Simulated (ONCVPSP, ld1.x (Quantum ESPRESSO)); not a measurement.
## Pseudopotentials across the periodic table

Generated with ld1.x 7.5 (TM, RRKJ, ultrasoft, PAW), atompaw 4.2 or ONCVPSP 4.0.1. The cutoff is in Ry: for ld1.x and atompaw files where the sum of valence levels is converged to 10 mRy in a Bessel basis, for ONCV files where the hardest occupied wave has 1 mHa per electron of residual kinetic energy. The error is the largest all-electron minus pseudo excitation energy over each file’s own test configurations (ionisations up to +4, promotions, holes and added fractions of an electron), all of which were solved. The labels leave out finer settings (local radius, basis sizes, second energies), which also bear on the numbers. Spin-polarised tests are not counted. The rows are a selection from randomly drawn settings: files with unsolved tests, undetermined cutoffs or missed reference levels are left out.

A true bound ghost makes a file unfit for plane-wave use even where its test errors are small: the radial tests pick states by their node count and pass the ghost by.

```tsv
element	potential	cutoff (Ry)	largest error (meV)	bound ghosts
O	ONCV, LDA (Perdew-Zunger), scalar-relativistic, rc 0.95/2.10 (sp), local smoothed, core correction yes, reference 2s2 2p4, qcut 8.1/7.5, projectors 2/2	62	+2803	none
Mg	ONCV, LDA (Perdew-Wang 92), fully relativistic, rc 3.12/0.90/2.10 (spd), local smoothed, core correction yes, reference 2p6 3s0.5, qcut 2.8/14.5/4.9, projectors 2/2/1	170	-27	none
Ga	TM, PBE, scalar-relativistic, rc 1.55/2.25/2.30 (spd), local d, core correction no, reference 4s2 4p0.5	15	+113	p
Te	TM, PBE, scalar-relativistic, rc 1.85/2.15/1.30 (spd), local p, core correction no, reference 4d10 5s2 5p4	110	-370	none
Re	ONCV, PBE, scalar-relativistic, rc 1.65/1.55/1.60 (spd), local smoothed, core correction yes, reference 5s2 5p6 5d5 6s1 6p1, qcut 5.7/8.9/5.2, projectors 2/2/2	52	-119	none
```

Task: Fill in the row for Si: RRKJ, PBE, scalar-relativistic, rc 1.95/2.15/1.80 (spd), local s, core correction yes, reference 3s2 3p2.

Result: cutoff 18 Ry, largest error +101 meV, bound ghosts: none.

Task: Fill in the row for O: TM semilocal, PBE, scalar-relativistic, rc 0.75/1.80 (sp), local s, core correction yes, reference 2s2 2p4.

Result: cutoff 80 Ry, largest error +4487 meV, bound ghosts: none.

Task: Fill in the row for Np: ONCV, PBE, scalar-relativistic, rc 2.40/2.85/1.55/1.55 (spdf), local smoothed, core correction yes, reference 5d10 5f4 6s2 6p6 6d1 7s1.5, qcut 6.4/4.2/9.8/13.3, projectors 2/2/2/2.

Result: cutoff 106 Ry, largest error -73 meV, bound ghosts: s, p.

Timing: 8 timed runs behind this took 4.2 to 14 s of wall time each (median 6.5 s), on one thread (processor not recorded).
